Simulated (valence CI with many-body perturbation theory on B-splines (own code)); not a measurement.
## Which ion has this spectrum?

A relativistic CI+MBPT calculation for an atom or ion with 72 electrons gives these levels (cm⁻¹):

```
J  Parity       E     g
0    even       0      
1    even  190812  1.50
4    even  221279  1.06
2    even  226757  1.19
3    even  233877  1.11
2    even  402383  1.32
0    even  402839      
4    even  411626  1.14
3    even  413875  1.19
5    even  425127  1.09
1    even  434246  1.05
6    even  434274  1.07
3    even  441422  1.06
4    even  445343  1.04
```

The energies are calculated, and their last digits are not significant.

(1) Which is it?
A. Sg34+
B. Bh35+
C. Lr31+
D. Db33+

Answers

(1) D. Db33+, ground level (5d3/2^4) J=0.

Timing: the calculation behind this took 94 s of wall time on one thread of Intel Xeon at 2.3 GHz. The host was shared with other jobs, which can slow a run.
